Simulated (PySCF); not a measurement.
**Dipole response of Po⁺ (polonium, charge +1)**

[Xe] 4f14 5d10 6s2 6p3, high-spin 4S determinant. Calculation: PySCF 2.14, in aug-cc-pwCVTZ-DK3 (11s10p8d5f1g, 125 functions); the spin-free X2C one-electron Hamiltonian (Gaussian nucleus). Coupled (time-dependent) response in atomic units; α is the mean over directions.

```csv
method,mean α (bohr³),C₆ (like pair),S(−4)
TPSS,25.77,252.5,137.7
```

S(−4) is the Cauchy moment in α(ω) = α(0) + S(−4) ω² + …

α(iu) at TPSS:

```
u (hartree)  α(iu) (bohr³)
          0          25.77
     0.0500          25.43
      0.100          24.48
      0.200          21.43
      0.300          17.98
      0.500          12.43
      0.750          8.320
       1.00          6.032
       1.50          3.737
       2.00          2.620
       3.00          1.532
       5.00         0.7148
```

A single London oscillator, α(iu) = α/(1 + u²/ω²), gives C₆ = (3/4) ω α². Matching the computed C₆ needs ω = 4 × 252.5 / (3 × 25.77²) = 0.507 hartree.

For an ion, C₆ is the dispersion term alone; charge-induced terms of lower order in 1/R come first.

Spin-orbit coupling, which splits the p, d and f shells strongly at this Z, is absent. Spin-orbit coupling is strong in this species (close to jj coupling), so the high-spin LS determinant is a model state, not a physical level.
